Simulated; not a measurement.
Values are calculated unless marked as measured or tabulated.
The radium ion Ra46+, configuration [Kr] 4d6.

Code: a radial shooting solver on a logarithmic mesh with Libxc functionals. Model: Dirac Kohn-Sham, relativistic LDA (MacDonald-Vosko exchange, VWN5 correlation), spin-unpolarised, spherical densities, finite nucleus; open shells fill j = l - 1/2 first; Fermi nuclear charge, rms radius 5.7211 fm.

Energy parts (hartree):
part                       energy
total                 -23546.0007
kinetic                28317.5788
electron-nucleus      -56678.1569
Hartree                 5095.3413
exchange-correlation    -280.7639

Orbitals (lengths in bohr, moments of r in powers of bohr; r(90%) holds 90 % of the orbital's charge):
orbital,occ.,eigenvalue (hartree),r(90%),<r^4>,small-component weight
1s1/2,2,-3869.811,0.0270,2.524e-07,1.14e-01
2s1/2,2,-777.1629,0.0957,0.00003490,2.67e-02
2p1/2,2,-752.1729,0.0832,0.00002018,2.68e-02
2p3/2,4,-640.8466,0.0959,0.00003538,2.31e-02
3s1/2,2,-251.7002,0.230,0.001193,9.26e-03
3p1/2,2,-240.4300,0.222,0.001014,9.21e-03
3p3/2,4,-214.5035,0.245,0.001504,8.16e-03
3d3/2,4,-196.4454,0.219,0.0009486,8.01e-03
3d5/2,6,-191.0086,0.225,0.001063,7.74e-03
4s1/2,2,-112.5758,0.453,0.01844,3.93e-03
4p1/2,2,-107.5663,0.452,0.01803,3.85e-03
4p3/2,4,-99.35275,0.487,0.02434,3.50e-03
4d3/2,4,-91.46459,0.479,0.02232,3.35e-03
4d5/2,2,-89.76297,0.488,0.02414,3.26e-03

The highest occupied level is 4d5/2 at -2442.6 eV. The density falls to 0.001 e/bohr^3 at r = 0.92 bohr.

Time and hardware: the run behind this took 0.13 s (wall time) on one thread (processor not recorded).
